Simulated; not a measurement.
Reactions of CH5ClSn, SMILES `Cl[CH2][SnH3]`.

Gas-phase electronic energies from the program, PBE0-D4/def2-TZVP geometries. CCSD(T)/CBS is the MP2 limit (def2-TZVPP, def2-QZVPP) plus CCSD(T) − MP2 in def2-TZVPP, frozen cores. This one scheme is used for every species. Functionals use def2-TZVPP. Elements past krypton have def2 core potentials. For I, Sn outer-core shells are correlated without core-valence functions, which leaves a few kJ/mol of doubt a bond. One conformer a species, not always the lowest.

| reaction | HF/CBS(def2) (kJ/mol) | PBE0-D4 (kJ/mol) |
| --- | --- | --- |
| `Cl[CH2][SnH3]` + `N[SiH3]` → `[SiH3][NH][SnH3]` + `CCl` | -43 | -28 |
| `Cl[CH2][SnH3]` + `C[O][Al]([F])[O]C` → `[CH3][SnH2][CH2]Cl` + `C[O][Al]([OH])[F]` | -74 | -91 |
| `Cl[CH2][SnH3]` + `N=C=O` → `O=C=[N][SnH3]` + `CCl` | -102 | -70 |
| `Cl[CH2][SnH3]` + `C[O][AlH2]` → `[AlH2][O]CCCl` + `[SnH4]` | -15 | -9 |
| `Cl[CH2][SnH3]` + HI → `[SnH3][I]` + `CCl` | -164 | -143 |
| `Cl[CH2][SnH3]` + NH₃ → `N[CH2][SnH3]` + HCl | 19 | 19 |
| `Cl[CH2][SnH3]` + `C[CH2][AlH2]` → `C[CH]([AlH2])CCl` + `[SnH4]` | 7 | 1 |

Give the CCSD(T)/CBS values in the same order. (An estimate is asked.)

Computed: -32, -103, -74, -2, -141, 21, 9 kJ/mol.

Largest T1 diagnostic: 0.018, for `N=C=O`.

Wall-clock times of runs on species here (2 to 13 atoms): PBE0-D4/def2-TZVPP single point (19 runs), 0.2 to 4.9 s each; PBE0-D4/def2-TZVP vibrational analysis (17 runs), 1.5 s to 4 min each. They ran on 2 to 4 threads of various AMD EPYC and Arm Neoverse processors (where recorded). Some hosts were shared, so the times are rough. The program was a development build.
